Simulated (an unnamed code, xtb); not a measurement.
# Relative energy of two structures of CH3BeClSi

Structure a: `C=[SiH][Be][Cl]`, a singlet. Structure b: a singlet given by its coordinates. Both are isolated molecules in the gas phase, relaxed with B3LYP/6-31G*.

a (Å):

| atom | x (Å) | y (Å) | z (Å) |
| --- | --- | --- | --- |
| C | -1.0038 | 1.9630 | 0.7819 |
| Be | -0.1984 | -1.3311 | 0.4792 |
| Cl | -0.5770 | -3.0938 | 0.4029 |
| Si | 0.2295 | 0.7675 | 0.5724 |
| H | -0.7948 | 3.0295 | 0.8301 |
| H | -2.0565 | 1.7066 | 0.8764 |
| H | 1.6228 | 1.2803 | 0.4585 |

b (Å):

```yaml
atoms:
  - { symbol: C, position_ang: [1.6116, -0.0804, -0.1874] }
  - { symbol: Be, position_ang: [1.4221, 0.4905, -1.8906] }
  - { symbol: Cl, position_ang: [-0.6587, 0.5859, -1.8191] }
  - { symbol: Si, position_ang: [0.2227, 0.9449, 0.3169] }
  - { symbol: H, position_ang: [2.1317, 0.7061, -3.0032] }
  - { symbol: H, position_ang: [1.4730, -1.0805, -0.6320] }
  - { symbol: H, position_ang: [2.5342, -0.0410, 0.3942] }
```

Close contacts (Å): C1–Be2 1.81, C1–Si4 1.80, Be2–Cl3 2.08, Cl3–Si4 2.34, C1–H6 1.10, C1–H7 1.09, Be2–H5 1.34.

Runs give these differences E(b) − E(a): GFN2-xTB −17.0 kcal/mol; HF/STO-3G −23.4 kcal/mol (at GFN2-xTB geometries); r2SCAN-D4/def2-SVP +10.8 kcal/mol (at GFN2-xTB geometries).

Question: Estimate E(b) − E(a) at the level CCSD(T)/def2-TZVP.

Answer: Calculated at CCSD(T)/def2-TZVP: E(b) − E(a) = +8.3 kcal/mol, so structure a lies lower.

Level by level:

```csv
level,geometry,E(b) − E(a) (kcal/mol),departure from the last row (kcal/mol),"job, with rough time for the two"
GFN2-xTB,GFN2-xTB,−17.0,−25.3,optimisation
HF/STO-3G,GFN2-xTB,−23.4,−31.7,"single point, 1.2 s"
r2SCAN-D4/def2-SVP,GFN2-xTB,+10.8,+2.5,"single point, 10 s"
B3LYP/6-31G*,B3LYP/6-31G*,+9.6,+1.3,"optimisation, 2 min"
HF/def2-TZVP,B3LYP/6-31G*,+11.8,+3.5,part of the CCSD(T) run
MP2/def2-TZVP,B3LYP/6-31G*,+7.0,−1.3,part of the CCSD(T) run
CCSD(T)/def2-TZVP,B3LYP/6-31G*,+8.3,,"single point, 2 min"
```

GFN2-xTB, HF/STO-3G put the two in the other order. The largest departure from CCSD(T)/def2-TZVP is that of HF/STO-3G, 31.7 kcal/mol.

With harmonic frequencies from B3LYP/6-31G* (ideal gas, rigid rotor, one conformer each, 400 K, 1 atm): on the last row, ΔE + ΔZPE = +7.5, ΔH = +7.3, ΔG = +8.7 kcal/mol.

The correlated steps freeze 11 core orbitals; the last core shell of Be is correlated, in a basis made for valence electrons. Mirror images aren't counted in ΔG. Run with the unnamed code, xtb 6.7.1; the last row on 1 thread of AMD EPYC (Zen 3) on a shared host.
